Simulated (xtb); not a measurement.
Input for xtb (hexachlorodisilane in an excited triplet state, not the singlet ground state, at a fixed geometry that isn't relaxed for the triplet; thermal smearing spreads one electron over two nearly degenerate orbitals):
```
$ xtb mol.xyz --gfn 1 --uhf 2 --hess --json

# file mol.xyz
8

Cl     2.12070000    -0.45550000    -1.55080000
Si     1.15080000    -0.11000000     0.18490000
Cl     1.90370000     1.57270000     1.00630000
Cl     1.52670000    -1.64790000     1.43660000
Si    -1.15080000     0.11000000    -0.18490000
Cl    -1.52670000     1.64790000    -1.43650000
Cl    -1.90370000    -1.57260000    -1.00630000
Cl    -2.12080000     0.45550000     1.55080000
```

Question: What total energy does GFN1-xTB (xtb) give?

Answer: -29.4361 Eh

Question: Give the partial charges in atom order at the level GFN1-xTB.

Answer: Cl1 -0.10, Si2 0.31, Cl3 -0.10, Cl4 -0.10, Si5 0.31, Cl6 -0.10, Cl7 -0.10, Cl8 -0.10

Question: Predict the dipole moment from GFN1-xTB.

Answer: 0.00 D
